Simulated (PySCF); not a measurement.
```xyz
10

C     -0.9395     0.2617    -0.3375
C      0.2477    -0.0607     0.5728
Si     0.9176    -1.8419     0.6674
Si     1.7767     1.0779     0.5825
H     -1.2899     1.2887    -0.2078
H     -0.6486     0.1435    -1.3811
H     -1.7891    -0.4013    -0.1561
H      0.0107     0.0492     1.6545
H      0.2885    -2.2751    -0.6554
H      1.4259     1.7580    -0.7392
```

Charge 0, multiplicity 1.

Task: Give the Mulliken and meta-Löwdin atomic charges from B3LYP-D3(BJ)/def2-TZVP (PySCF).

Result: 
```csv
atom,Mulliken (e),meta-Löwdin (e)
C1,-0.32,-0.32
C2,-0.19,-0.49
Si3,0.10,0.28
Si4,0.10,0.28
H5,0.11,0.10
H6,0.12,0.12
H7,0.11,0.10
H8,0.10,0.14
H9,-0.07,-0.11
H10,-0.07,-0.11
```
